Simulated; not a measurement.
Pulling on the H–H spacing in H4 chain (multiplicity 1 held). Energies count from the point at 0.900 Å.
Geometry at that point (charge 0, multiplicity 1):
```xyz
4

H      0.000     0.000     0.000
H      0.000     0.000     0.900
H      0.000     0.000     1.800
H      0.000     0.000     2.700
```

Restricted levels (R-, RO-) in cc, def2 and unpolarised 6-31G sets keep to the state of the molecule at rest. Active spaces are followed from rest. Full CI gives the lowest state of the spin. Curves can end on different states.

Programs: an electronic-structure code (Gaussian basis) for Hartree–Fock, density functionals and correlated methods. Values without a source in brackets are computed.

R-PBE/cc-pVTZ gives 11.521 eV for the energy at R = 3.600 Å.

### Question
Predict the shift from PBE, with its sign, for: R-r2SCAN/cc-pVTZ, R-wB97X-V/cc-pVTZ, R-MP2/cc-pVTZ, R-CCSD(T)/cc-pVTZ, SC-NEVPT2 on CASSCF(4,4)/cc-pVTZ, FIC-MRCISD+Q on CASSCF(4,4)/cc-pVTZ, FCI/cc-pVTZ.

### Answer
R-r2SCAN/cc-pVTZ 0.777; R-wB97X-V/cc-pVTZ 3.100; R-MP2/cc-pVTZ -0.995; R-CCSD(T)/cc-pVTZ -4.505; SC-NEVPT2 on CASSCF(4,4)/cc-pVTZ -4.286; FIC-MRCISD+Q on CASSCF(4,4)/cc-pVTZ -3.951; FCI/cc-pVTZ -3.948 eV. 2 of 7 lie above PBE; the widest gap is to R-CCSD(T)/cc-pVTZ. At this spacing R-CCSD(T) falls below full CI, which is a failure of restricted coupled cluster on breaking bonds and not the true energy of the stretched chain.

Doubts at one or more of the structures used: a restricted determinant that unrestricted orbitals would lower (R-PBE/cc-pVTZ, R-r2SCAN/cc-pVTZ, R-wB97X-V/cc-pVTZ, R-MP2/cc-pVTZ, R-CCSD(T)/cc-pVTZ); other coupled-cluster roots lie near (R-CCSD(T)/cc-pVTZ); T1 above 0.05 (R-CCSD(T)/cc-pVTZ).

The program is an electronic-structure code.
